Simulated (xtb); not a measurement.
C8H9, SMILES Cc1[c]cc(C)cc1 (connectivity only; charge and spin as stated), charge +1, multiplicity 1. All values are semi-empirical tight-binding results from xtb (GFN2-xTB unless named), good for trends rather than for accurate numbers. The structure is a stationary point at GFN2-xTB. The spin state was assumed, not searched. The isomer is the one that the SMILES or the coordinates give; other isomers of the formula were not compared.

Optimised geometry:

Bond lengths (Å): C1–C2 1.476, C1–H9 1.086, C1–H10 1.090, C1–H11 1.090, C2–C3 1.435, C2–C8 1.324, C3–C4 1.372, C3–H12 1.082, C4–C5 1.393, C4–H13 1.081, C5–C6 1.483, C5–C7 1.420, C6–H14 1.086, C6–H15 1.091, C6–H16 1.089, C7–C8 1.321, C7–H17 1.076. Angles (°): C2–C1–H9 111.3, C2–C1–H10 110.0, C2–C1–H11 109.8, H9–C1–H10 109.1, H9–C1–H11 108.8, H10–C1–H11 107.8, C1–C2–C3 123.8, C1–C2–C8 133.5, C3–C2–C8 102.7, C2–C3–C4 125.1, C2–C3–H12 113.7, C4–C3–H12 121.2, C3–C4–C5 122.1, C3–C4–H13 118.9, C5–C4–H13 119.0, C4–C5–C6 124.0, C4–C5–C7 116.1, C6–C5–C7 119.9, C5–C6–H14 112.3, C5–C6–H15 109.7, C5–C6–H16 109.9, H14–C6–H15 108.1, H14–C6–H16 108.7, H15–C6–H16 107.8, C5–C7–C8 111.6, C5–C7–H17 121.4, C8–C7–H17 127.0, C2–C8–C7 142.4.
Charge +1, spin multiplicity 1.

The geometry has at least one imaginary mode, so it is a saddle point at that level.

- orbital gap: 1.58 eV
- static polarisability (D4 model): 83.3 bohr³
- solvation energy, GFN2-xTB/ALPB(water): -49.1 kcal/mol
- solvation energy, GFN2-xTB/ALPB(methanol): -51.8 kcal/mol

Computed IR lines (harmonic; lines under 4 % of the strongest left out, lines within 3 cm⁻¹ merged):
ν (cm⁻¹): 266 (w), 338 (m), 408 (w), 602 (w), 686 (w), 780 (s), 816 (m), 933 (m), 959 (w), 991 (w), 1014 (m), 1054 (m), 1100 (m), 1184 (s), 1195 (w), 1286 (m), 1368 (m), 1381 (m), 1384 (s), 1416 (s), 1427 (s), 1435 (w), 1439 (w), 1481 (vs), 1792 (m), 3028 (w), 3033 (w), 3054 (m), 3086 (m), 3112 (s) (against the strongest line: vs over 80 %, s over 45 %, m over 15 %, w over 4 %, vw less). 1 imaginary mode(s) remain.

Computed atomic charges and the Wiberg bond orders between heavy atoms:
charges (e) C1 -0.12, C2 0.08, C3 -0.01, C4 -0.03, C5 0.07, C6 -0.13, C7 -0.01, C8 0.11, H9 0.10, H10 0.11, H11 0.11, H12 0.14, H13 0.12, H14 0.09, H15 0.11, H16 0.11, H17 0.16. Bond orders C1–C2 1.03, C2–C3 1.16, C3–C4 1.52, C4–C5 1.39, C5–C6 1.04, C5–C7 1.23, C2–C8 1.58, C7–C8 1.62.
